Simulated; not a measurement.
Born–Oppenheimer molecular dynamics of AlH₄NSSi (8 atoms, charge 0, multiplicity 1). It starts from a relaxed structure.

Level of theory: RKS CAM-B3LYP/STO-3G.

```json
{
 "ensemble": "NVT, Nosé–Hoover chain",
 "time step": "0.5 fs",
 "steps asked": "266",
 "set temperature": "400 K",
 "thermostat": "time constant 100 fs, chain length 3 (defaults)",
 "masses": "H 3.016 u",
 "seed": "138348"
}
```

Frames 2.5 fs apart, positions in Å.

Velocities at 55.0 fs (Å/ps):

```
N 0.63 1.57 1.43
Al 3.39 -2.51 1.35
Si 0.05 0.69 -0.52
S -0.77 -0.18 -0.78
H 2.54 -13.21 -2.25
H -10.20 3.53 -3.08
H -13.75 11.38 0.25
H -4.19 8.91 -0.49
```

```xyz
8
Properties=species:S:1:pos:R:3 time_fs=55.0 energy_less_start_eV=0.183 T=191
N -1.097 1.696 -0.066
Al -0.172 0.283 -0.382
Si 1.001 -1.260 0.537
S -0.096 -1.540 -1.389
H -0.941 2.393 0.669
H -1.881 2.035 -0.656
H 2.404 -1.439 0.499
H 0.433 -2.129 1.555
8
Properties=species:S:1:pos:R:3 time_fs=57.5 energy_less_start_eV=0.261 T=93
N -1.097 1.700 -0.066
Al -0.165 0.277 -0.379
Si 1.000 -1.259 0.536
S -0.098 -1.540 -1.390
H -0.931 2.365 0.670
H -1.902 2.042 -0.661
H 2.379 -1.415 0.498
H 0.426 -2.107 1.552
8
Properties=species:S:1:pos:R:3 time_fs=60.0 energy_less_start_eV=0.248 T=110
N -1.102 1.700 -0.073
Al -0.159 0.273 -0.376
Si 0.996 -1.259 0.534
S -0.098 -1.539 -1.390
H -0.916 2.352 0.691
H -1.906 2.042 -0.655
H 2.383 -1.399 0.493
H 0.423 -2.088 1.550
8
Properties=species:S:1:pos:R:3 time_fs=62.5 energy_less_start_eV=0.239 T=124
N -1.108 1.698 -0.086
Al -0.156 0.272 -0.373
Si 0.990 -1.259 0.533
S -0.098 -1.538 -1.388
H -0.901 2.347 0.719
H -1.898 2.040 -0.640
H 2.411 -1.392 0.486
H 0.423 -2.076 1.552
8
Properties=species:S:1:pos:R:3 time_fs=65.0 energy_less_start_eV=0.266 T=91
N -1.110 1.696 -0.096
Al -0.156 0.275 -0.371
Si 0.984 -1.261 0.531
S -0.096 -1.537 -1.386
H -0.892 2.332 0.731
H -1.895 2.044 -0.629
H 2.446 -1.392 0.476
H 0.424 -2.074 1.560
8
Properties=species:S:1:pos:R:3 time_fs=67.5 energy_less_start_eV=0.235 T=133
N -1.105 1.694 -0.100
Al -0.159 0.280 -0.370
Si 0.981 -1.264 0.528
S -0.094 -1.535 -1.382
H -0.894 2.304 0.719
H -1.908 2.058 -0.628
H 2.469 -1.398 0.466
H 0.429 -2.081 1.575
8
Properties=species:S:1:pos:R:3 time_fs=70.0 energy_less_start_eV=0.237 T=133
N -1.099 1.692 -0.102
Al -0.165 0.287 -0.370
Si 0.982 -1.268 0.526
S -0.091 -1.533 -1.378
H -0.901 2.273 0.698
H -1.923 2.075 -0.630
H 2.467 -1.409 0.456
H 0.437 -2.095 1.591
8
Properties=species:S:1:pos:R:3 time_fs=72.5 energy_less_start_eV=0.211 T=170
N -1.096 1.690 -0.110
Al -0.173 0.295 -0.371
Si 0.985 -1.274 0.525
S -0.087 -1.530 -1.373
H -0.908 2.260 0.695
H -1.923 2.085 -0.625
H 2.443 -1.422 0.446
H 0.452 -2.110 1.602
8
Properties=species:S:1:pos:R:3 time_fs=75.0 energy_less_start_eV=0.167 T=230
N -1.098 1.689 -0.124
Al -0.181 0.301 -0.373
Si 0.990 -1.281 0.524
S -0.083 -1.528 -1.367
H -0.912 2.266 0.714
H -1.908 2.087 -0.615
H 2.406 -1.440 0.435
H 0.475 -2.124 1.605
8
Properties=species:S:1:pos:R:3 time_fs=77.5 energy_less_start_eV=0.218 T=170
N -1.103 1.694 -0.135
Al -0.188 0.306 -0.376
Si 0.994 -1.288 0.525
S -0.079 -1.524 -1.361
H -0.917 2.275 0.733
H -1.895 2.089 -0.610
H 2.376 -1.464 0.423
H 0.503 -2.137 1.599
8
Properties=species:S:1:pos:R:3 time_fs=80.0 energy_less_start_eV=0.186 T=214
N -1.105 1.705 -0.138
Al -0.195 0.307 -0.379
Si 0.996 -1.295 0.527
S -0.075 -1.521 -1.355
H -0.929 2.274 0.733
H -1.902 2.099 -0.623
H 2.369 -1.493 0.407
H 0.535 -2.152 1.586
8
Properties=species:S:1:pos:R:3 time_fs=82.5 energy_less_start_eV=0.130 T=292
N -1.105 1.722 -0.134
Al -0.200 0.305 -0.382
Si 0.995 -1.300 0.530
S -0.071 -1.518 -1.349
H -0.945 2.266 0.716
H -1.922 2.114 -0.649
H 2.389 -1.529 0.387
H 0.565 -2.171 1.573
```

Of the whole run (133 fs, mean temperature of the second half 280 K): The conserved energy stayed within 0.13 meV per atom of its start (net change 0.13 meV per atom), so the integration is sound. The mean temperature of the second half is 30 % below the set value. A run of 0.13 ps of so small a system gives no equilibrium averages. Limits of this set-up: minimal basis.

Run time: 5 min on 1 thread of Arm Neoverse V2 (shared host), peak memory 0.089 GiB.
